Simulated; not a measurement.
Dispersion coefficients C6 (hartree bohr^6) between ground-configuration atoms and ions, from the Casimir-Polder integral (3/pi) of alpha_A(iw) alpha_B(iw). Method: scalar-relativistic Kohn-Sham, LB94 model potential, spin-polarised, spherical densities, finite nucleus; open shells are filled with parallel spins first (spin-orbit coupling, left out, can overturn this in heavy ions); Fermi nuclear charge, rms radius of each element as measured or else 0.836 A^(1/3) + 0.57 fm; computed with a radial shooting solver on a logarithmic mesh with Libxc functionals. Response by self-consistent Sternheimer equations with the Hartree and adiabatic LDA kernel, the relativistic mass of each level held fixed and spin-orbit coupling left out. For heavy and open-shell atoms this level of theory can miss by tens of per cent.

C6       Sb    Nb+     Pd   Pd3+    Cs+    B2+   Tc3+   Sm2+
Sb    467.3
Nb+   260.6  148.1
Pd    258.3  148.2  149.0
Pd3+  80.46  48.99  50.75  20.28
Cs+   240.2  139.9  142.1  50.42  138.2
B2+   64.75  35.45  34.69  10.10  31.47  9.217
Tc3+  94.73  56.92  58.60  22.62  57.87  12.05  25.44
Sm2+  143.3  85.37  87.49  33.03  85.79  18.46  37.31  54.89

Static polarisabilities (bohr^3): Sb ([Kr] 4d10 5s2 5p3) 43.88, Nb+ ([Kr] 4d4) 23.16, Pd ([Kr] 4d10) 20.94, Pd3+ ([Kr] 4d7) 4.403, Cs+ ([Xe]) 15.98, B2+ ([He] 2s1) 7.229, Tc3+ ([Kr] 4d4) 5.529, Sm2+ ([Xe] 4f6) 9.272. The combination rule 2 Ca Cb / ((alpha_b/alpha_a) Ca + (alpha_a/alpha_b) Cb) gives 9.607 for Pd3+-B2+, against 10.10 from the integral.

Cost: 8 timed runs behind this took 0.17 to 1.6 s of wall time each (median 1.2 s), on one thread (processor not recorded).
